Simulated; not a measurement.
Reactions of C₂H₈AlClSi, SMILES `C[SiH2][Al]([CH3])[Cl]`.

Computed with an electronic-structure code on PBE0-D4/def2-TZVP structures; ΔE is electronic, products minus reactants. CCSD(T)/CBS is the MP2 limit (def2-TZVPP, def2-QZVPP) plus CCSD(T) − MP2 in def2-TZVPP, frozen cores. This one scheme is used for every species. Functionals use def2-TZVPP. Triplets are unrestricted, without spin–orbit coupling. For Br, Se outer-core shells are correlated without core-valence functions, which leaves a few kJ/mol of doubt a bond. Scalar relativity is left out up to krypton. Each species was taken in one conformer, which may not be the lowest.

| reaction | PBE0-D4 (kJ/mol) | HF/CBS(def2) (kJ/mol) | MP2/CBS(def2) (kJ/mol) | B2PLYP (kJ/mol) |
| --- | --- | --- | --- | --- |
| `C[SiH2][Al]([CH3])[Cl]` + `[AlH2][SeH]` → `C[Se][AlH2]` + `[CH3][Al]([SiH3])[Cl]` | 47 | 46 | 47 | 45 |
| `C[SiH2][Al]([CH3])[Cl]` + H₂O → `C[SiH2][Al]([CH3])[OH]` + HCl | 37 | 36 | 37 | 28 |
| `C[SiH2][Al]([CH3])[Cl]` + HBr → `[CH3][Al]([Cl])[Br]` + `C[SiH3]` | -156 | -188 | -180 | -170 |
| `C[SiH2][Al]([CH3])[Cl]` + H₂ → `[CH3][AlH][Cl]` + `C[SiH3]` | -9 | -52 | -18 | -26 |
| `C[SiH2][Al]([CH3])[Cl]` + H₂ → `[CH3][Al]([SiH3])[Cl]` + CH₄ | -34 | -55 | -27 | -39 |
| `C[SiH2][Al]([CH3])[Cl]` + CH₃NH₂ → `C[NH][Al]([CH3])[Cl]` + `C[SiH3]` | -83 | -107 | -105 | -102 |
| `C[SiH2][Al]([CH3])[Cl]` + H–F → `C[SiH2][Al]([F])[Cl]` + CH₄ | -185 | -214 | -192 | -202 |
| `C[SiH2][Al]([CH3])[Cl]` + HCl → `C[SiH2]Cl` + `[CH3][AlH][Cl]` | -89 | -122 | -111 | -105 |
| `C[SiH2][Al]([CH3])[Cl]` → `[CH3][Al]([SiH3])[Cl]` + `[CH2]` (triplet) | 468 | 319 | 486 | 460 |
| `C[SiH2][Al]([CH3])[Cl]` → `[SiH3][AlH][CH2]CCl` | 276 | 283 | 288 | 281 |

**Question.** Give the CCSD(T)/CBS values in the same order. (An estimate is asked.)

**Answer.** The program gave: 46, 34, -168, -17, -33, -97, -191, -100, 470, 280 kJ/mol.

Largest T1 diagnostic: 0.012, for `C[SiH2][Al]([CH3])[OH]`.

Wall times of runs on species here (2 to 14 atoms): PBE0-D4/def2-TZVPP single point (20 runs), 0.05 to 6.5 s each on 2 to 4 threads; PBE0-D4/def2-TZVP relaxation (20 runs), 0.15 to 90 s each on 2 to 4 threads; CCSD(T)/def2-TZVPP single point (20 runs), 0.1 s to 8.5 min each on 2 to 4 threads, plus one NVIDIA H100 GPU for one of the runs; PBE0-D4/def2-TZVP vibrational analysis (17 runs), 0.15 s to 4.7 min each on 2 to 4 threads. They ran on various AMD EPYC, Arm Neoverse and Intel Xeon processors (where recorded). Some hosts and some GPUs were shared, and the program was a development build.
